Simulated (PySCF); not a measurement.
OW, triplet, geometry from GFN2-xTB (such geometries of metal compounds can be far from the true shape) (core potentials on W). Base run: PBE0/def2-SVP (PySCF); its SCF converged on an excited triplet, and every ΔE is measured from that state.

Input for PySCF:
```python
from pyscf import gto, scf, dft

mol = gto.M(
    atom='''
W    -0.000000   -0.000000   -0.165864
O     0.000000    0.000000    1.534240
''',
    basis='def2-svp',
    ecp={'W': 'def2-svp'},
    charge=0,
    spin=2,
    verbose=4,
)

mf = dft.UKS(mol)
mf.xc = 'pbe0'
mf.kernel()
```

Variants of this job, named by their change:

```csv
change,ΔE vs base (eV),<S^2>,SCF cycles,dipole (D)
base,0.00,2.014,12,3.94
charge = 0; multiplicity = 5,[?],[?],12,[?]
reference = restricted open-shell,[?],2.000,11,[?]
charge = 0; multiplicity = 7,3.74,12.004,10,1.02
charge = 1; multiplicity = 2,8.46,0.761,11,-
charge = 0; multiplicity = 1,-0.15,0.000,11,2.77
charge = -1; multiplicity = 2; reference = restricted open-shell,-1.47,0.750,14,-
charge = 1; multiplicity = 4,[?],[?],12,-
charge = 2; multiplicity = 3,22.90,2.105,13,-
charge = 0; multiplicity = 7; reference = restricted open-shell,3.82,12.000,10,1.02
charge = -1; multiplicity = 2,-1.52,0.794,14,-
charge = 0; multiplicity = 5; reference = restricted open-shell,-0.48,6.000,12,3.55
```

Complete the blanks.


- charge = 0; multiplicity = 5, ΔE vs base (eV): -0.58
- charge = 0; multiplicity = 5, <S^2>: 6.033
- charge = 0; multiplicity = 5, dipole (D): 3.49
- reference = restricted open-shell, ΔE vs base (eV): -1.02
- reference = restricted open-shell, dipole (D): 2.76
- charge = 1; multiplicity = 4, ΔE vs base (eV): 6.46
- charge = 1; multiplicity = 4, <S^2>: 3.825

For the same state, a restricted open-shell energy can't lie below the unrestricted one: the -1.02 eV is the step to a different, lower triplet, not an effect of the restriction. The quintet and the singlet lie below the base but above that triplet. Open shells are given as the SCF converged; they aren't shown to be the lowest states, and a large step between rows can be another state.

All states are at the same geometry, so the differences are vertical. Another spin state of an ion may lie lower. Anions depend strongly on diffuse functions, and one that lies above the neutral species isn't bound at this level. A row whose <S^2> is well above S(S+1) is a mixture of spin states.
